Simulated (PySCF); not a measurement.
C₂H₇ClOTi, SMILES [CH3][Ti]([CH3])([OH])[Cl], multiplicity 1. Heavy atoms are numbered as in [Ti:1]([Cl:2])([OH:3])([CH3:5])[CH3:9]. Hydrogens are named by the atom that carries them.

Geometry optimised at PBE0-D3(BJ)/def2-SVP. The multiplicity is an assumed one; other spin states were not compared. Other conformers were not sampled.

Calculation: PySCF with B3LYP/def2-TZVP.

ESP charges are fitted to the potential on shells at 1.4 to 2.0 van der Waals radii. Atomic charges (e), one atom of each kind:

```
atom      ESP fit    IAO  Mulliken  Löwdin  meta-Löwdin
--------  -------  -----  --------  ------  -----------
Ti1          1.01   1.37      1.25    0.06         1.29
Cl2         -0.32  -0.43     -0.39    0.12        -0.43
O3 (OH)     -0.69  -0.69     -0.71   -0.20        -0.68
H on O3      0.43   0.38      0.33    0.18         0.36
C5 (CH3)    -0.72  -0.76     -0.64   -0.46        -0.65
H on C5      0.18   0.15      0.13    0.13         0.12
```
